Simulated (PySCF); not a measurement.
Dy(NC)2 at several levels of theory

Computed with PySCF 2.14.0 (density fitting, no spin-orbit coupling) at the geometry relaxed with PBE0:

```xyz
5
Dy(NC)2 (singlet in the valence; each metal's 4f electrons, 10 of them, lie in its core potential, out of spins and levels)
Dy    0.0000    0.0000    0.5232
N     2.2989    0.0000    1.3086
C     2.6846    0.0000    0.1945
N    -2.2989    0.0000    1.3086
C    -2.6846    0.0000    0.1945
```

```tsv
level	basis	state	HOMO (eV)	gap (eV)	charge on Dy1 (e)	population of f-type functions on Dy1 (polarisation alone where 4f lies in the core)	dipole about the centre of mass (D)	largest force component (eV/Å)
PBE0	Dy lcecp-0-SVP with ECP56, N def2-SVP, C def2-SVP	singlet	–	–	0.92	0.02	1.19	0.01
revPBE	the same	singlet	–	–	0.80	0.02	0.97	1.62
TPSSh	the same	singlet	–	–	0.92	0.02	1.12	0.58
```

In the lcecp rows the 4f levels are missing from HOMO and gap, and the state counts the valence alone.

Charges are Mulliken's, which hang on the basis. The relaxation used the grid (50, 194), these runs (75, 302) or, all-electron (x2c bases, spin-free X2C Hamiltonian), (99, 590).

**Question.** What does PBE0 with Dy lcecp-0-TZVP with ECP56, N def2-TZVP, C def2-TZVP give here?

**Answer.** state singlet, charge on Dy1 (e) 1.15, population of f-type functions on Dy1 (polarisation alone where 4f lies in the core) 0.02, dipole about the centre of mass (D) 1.21, largest force component (eV/Å) 0.73. Time: 11 s on 2 threads of Arm Neoverse V1, on a shared host, from free ions and atoms.

A frequency check found unstable modes (1, the lowest at -28 cm⁻¹), so the relaxed geometry is a saddle point, or these are noise. An lcecp potential fixes the number of 4f electrons, so in runs with it no electron can move into or out of that shell; real Dy(II) is rare or takes another configuration.
